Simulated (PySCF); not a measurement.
Compound: RuCp(CO)2Me, C₈H₈O₂Ru (singlet state).
Bonds: Ru1–C2, Ru1–C3, Ru1–C4, Ru1–C5, Ru1–C6, Ru1–C12, Ru1–C14, Ru1–C16, C2–C3, C2–C6, C3–C4, C4–C5, C5–C6, C12–O13, C14–O15. Hydrogens: H7 on C2; H8 on C3; H9 on C4; H10 on C5; H11 on C6; H17, H18, H19 on C16.

Method used: PBE0-D3(BJ)/def2-SVP geometry optimisation, gas phase, def2 core potentials past Kr in PySCF.

Question: Give the optimised bond lengths and angles.

Answer: 
```tsv
bond	length (Å)
Ru1–C2 and 3 like bonds	2.265
Ru1–C4	2.273
Ru1–C12, Ru1–C14	1.847
Ru1–C16	2.123
C2–C3, C5–C6	1.437
C2–C6, C3–C4, C4–C5	1.419
C2–H7 and 4 like bonds	1.089
C12–O13, C14–O15	1.149
C16–H17, C16–H18, C16–H19	1.100
```

Bonds in one row agree within 0.01 Å and their mean is given. A selection of angles:
```tsv
angle	degrees
C2–Ru1–C3	37.0
C2–Ru1–C4	61.1
C2–Ru1–C6	36.4
C2–Ru1–C12	100.9
C2–Ru1–C14	128.1
C2–Ru1–C16	142.9
C3–Ru1–C12	102.6
C3–Ru1–C14	161.3
C3–Ru1–C16	106.0
C4–Ru1–C12	133.6
C4–Ru1–C14	134.8
C4–Ru1–C16	87.0
C6–Ru1–C12	129.5
C6–Ru1–C14	100.1
C6–Ru1–C16	141.7
C12–Ru1–C14	90.8
C12–Ru1–C16	87.4
Ru1–C2–C3	71.5
Ru1–C2–H7	123.2
C3–C2–C6	108.0
C3–C2–H7	125.8
Ru1–C4–H9	121.5
C3–C4–C5	108.5
Ru1–C12–O13	178.9
Ru1–C16–H17	108.7
Ru1–C16–H19	114.2
H17–C16–H18	109.0
H17–C16–H19	108.0
```

Dihedral angles: C2–Ru1–C4–C3 -38° (synclinal); C2–Ru1–C5–C4 -79° (synclinal).

The 5 C–C bonds span 1.416 Å (C2–C6) to 1.437 Å (C2–C3), a spread of 0.021 Å. Ru1 (ruthenium bonded to 8 C) has angles from 36.4° to 161.8°. The 8 C–Ru bonds span 1.846 Å (Ru1–C14) to 2.273 Å (Ru1–C4), a spread of 0.427 Å.

PBE0-D3(BJ)/def2-SVP frequencies: not computed here.

Timing: the PBE0-D3(BJ)/def2-SVP geometry optimisation behind this (19 atoms in its input) took 11 min of wall time on one thread of Arm Neoverse V1, with a peak memory of 1.1 GiB. The host was shared with other jobs, which can slow a run.
